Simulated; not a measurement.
Values are calculated unless marked as measured or tabulated.
Q: Species: Fm. Configuration: [Rn] 5f12 7s2. Level of theory: scalar-relativistic Kohn-Sham, PBE, spin-unpolarised, spherical densities, point nucleus (a radial shooting solver on a logarithmic mesh with Libxc functionals). Some entries of the table are withheld. Estimate them.

orbital  occ.  eigenvalue (Ry)  r(max) (bohr)  <1/r> (bohr^-1)
1s          2        -10509.86       0.006887            145.0
2s          2        -2030.676        0.04214            34.17
2p          6        -1627.527        0.03708            26.91
3s          2        -525.8532         0.1201            12.46
3p          6        -416.2128         0.1253            10.45
3d         10        -334.1202         0.1029            9.593
4s          2        -140.1646         0.2665            5.454
4p          6        -104.5378            (1)            4.666
4d         10        -73.25871         0.2919            4.208
4f         14        -41.62492         0.2497            3.869
5s          2        -32.13699            (2)            2.523
5p          6        -20.73379         0.6083            2.136
5d         10        -10.03181         0.6780            1.793
6s          2         -4.41488            (3)            1.063
6p          6         -1.83005          1.396           0.8027
5f         12         -0.36526         0.8247            1.208
7s          2         -0.29742          3.195           0.3240
7p          0         -0.06099          5.067           0.1933
6d          0         -0.03641          2.448           0.3278

A: 
(1) 4p r(max) (bohr): 0.2895
(2) 5s r(max) (bohr): 0.5423
(3) 6s r(max) (bohr): 1.138

Cost: the run behind this took 5.4 s (wall time) on one thread (processor not recorded).
